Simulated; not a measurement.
Molecule: Li$_{2}$Cl$_{2}$, net charge 0, singlet state. 
Geometry from a B3LYP-D3(BJ)/def2-TZVP optimisation:
SMILES: [Cl-].[Cl-].[Li+].[Li+]
```xyz
4

Li     1.2826     0.0224    -0.0051
Cl    -0.0311     1.7799    -0.0067
Li    -1.2826    -0.0224     0.0051
Cl     0.0311    -1.7799     0.0067
```
Charge 0, spin multiplicity 1.

Parts of the frozen-core correlation energy in def2-SVPD (hartree). Frozen orbitals: 12; correlated occupied orbitals by spin: 8 and 8; virtual: 58 and 58. No spin-orbit coupling. Non-relativistic.

```json
[
 {"term": "reference (HF)", "value": "-933.85975"},
 {"term": "MP2 opposite-spin", "value": "___"},
 {"term": "MP2 same-spin", "value": "___"},
 {"term": "CCSD correlation", "value": "-0.33508"},
 {"term": "(T)", "value": "___"},
 {"term": "T1 diagnostic", "value": "0.007"},
 {"term": "largest doubles amplitude", "value": "0.014"}
]
```

Question: Some entries are withheld; supply them.

Answer: 
- MP2 opposite-spin, value: -0.22647
- MP2 same-spin, value: -0.08480
- (T), value: -0.00735
